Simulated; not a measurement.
A CCSD(T) single point on C₇H₁₈OSn (`C[CH2][Sn]([CH2]C)([CH2]C)[O]C`).

```yaml
crystal:
  periodic: [false, false, false]
  atoms:
    - {symbol: C, position_ang: [-1.752293, -2.220871, 1.311138]}
    - {symbol: C, position_ang: [-1.906748, -1.026566, 0.379327]}
    - {symbol: Sn, position_ang: [-0.035480, -0.026512, 0.009640]}
    - {symbol: C, position_ang: [0.995232, 0.655617, 1.761345]}
    - {symbol: C, position_ang: [2.383415, 1.192365, 1.437542]}
    - {symbol: C, position_ang: [-0.147678, 1.474535, -1.531705]}
    - {symbol: C, position_ang: [-0.868609, 2.737711, -1.078403]}
    - {symbol: O, position_ang: [1.204190, -1.442557, -0.634681]}
    - {symbol: C, position_ang: [0.891844, -2.163564, -1.789620]}
    - {symbol: H, position_ang: [-1.398191, -1.917453, 2.300018]}
    - {symbol: H, position_ang: [-1.031264, -2.943255, 0.920655]}
    - {symbol: H, position_ang: [-2.701698, -2.746264, 1.453979]}
    - {symbol: H, position_ang: [-2.609908, -0.294520, 0.786704]}
    - {symbol: H, position_ang: [-2.305799, -1.334067, -0.591275]}
    - {symbol: H, position_ang: [1.054705, -0.195352, 2.444818]}
    - {symbol: H, position_ang: [0.380196, 1.414223, 2.253669]}
    - {symbol: H, position_ang: [2.993360, 0.436763, 0.937249]}
    - {symbol: H, position_ang: [2.915282, 1.501841, 2.342579]}
    - {symbol: H, position_ang: [2.336737, 2.062723, 0.776767]}
    - {symbol: H, position_ang: [0.878984, 1.695238, -1.835161]}
    - {symbol: H, position_ang: [-0.644170, 1.030788, -2.398492]}
    - {symbol: H, position_ang: [-0.903311, 3.490227, -1.872216]}
    - {symbol: H, position_ang: [-1.902510, 2.533763, -0.785278]}
    - {symbol: H, position_ang: [-0.374963, 3.200401, -0.218957]}
    - {symbol: H, position_ang: [0.834089, -1.528949, -2.687585]}
    - {symbol: H, position_ang: [1.675386, -2.908372, -1.968294]}
    - {symbol: H, position_ang: [-0.062399, -2.708292, -1.710167]}
basis:
  gaussian: {orbitals: def2-SVP}
correlation: {method: ccsd_t}
```

```sh
$ dft run in.yaml --threads 6 --pin off --events-out ev --progress --plain --backend cuda
```

Log, shortened:

```
Functional definition: HF
2421 factors; integrals over basis functions are off by at most 1.5e-3 eV
mean field evaluation 1: about -15326.8638 eV, gradient 5.0e1 eV
mean field evaluation 2: about -15326.8804 eV, gradient 5.0e1 eV
mean field evaluation 4: about -15333.2409 eV, gradient 6.2e0 eV
mean field evaluation 8: about -15333.3458 eV, gradient 2.8e-1 eV
mean field evaluation 16: about -15333.3231 eV, gradient 1.8e0 eV
mean field -15333.34614074 eV, -563.4900773570 hartree, gradient 1.8e-6 eV, S^2 0.000000; 0 other end points of the search recorded, 0 dependent functions left out
12 core orbitals not correlated: weight in the atoms' cores, before any rotation towards them, 1.000 or more for the frozen orbitals, at most 0.000 for the correlated occupied ones
reference -15333.34614074 eV, -563.4900773570 hartree; 33, 33 occupied and 183, 183 virtual orbitals, 2421 factors
second order -35.93254018 eV of doubles, -0.00000000 eV of singles
cycle   1  -37.80444778 eV  change    -1.9e0 eV  update   1.3e-1
cycle   2  -38.76282744 eV  change   -9.6e-1 eV  update   3.8e-2
cycle   3  -38.97724929 eV  change   -2.1e-1 eV  update   1.9e-2
cycle   4  -38.98360711 eV  change   -6.4e-3 eV  update   4.4e-3
cycle   5  -38.98379868 eV  change   -1.9e-4 eV  update   1.9e-3
cycle   6  -38.98416334 eV  change   -3.6e-4 eV  update   5.9e-4
cycle   7  -38.98399000 eV  change    1.7e-4 eV  update   2.7e-4
cycle   8  -38.98393968 eV  change    5.0e-5 eV  update   9.0e-5
cycle   9  -38.98393502 eV  change    4.7e-6 eV  update   3.4e-5
perturbative correction -1.15588227 eV, -0.0424778901 hartree
Total energy: -15373.48595804 eV, -564.9651884349 hartree
```

Hardware: 6 threads of an AMD EPYC 7R13 on a shared host and a share of an NVIDIA H100 80 GB. Wall time 3.9 s, peak host memory 0.85 GiB.

MP2 recovers 89.5 % of the CCSD(T) correlation energy and the triples give 2.9 %; T1 = 0.0092.
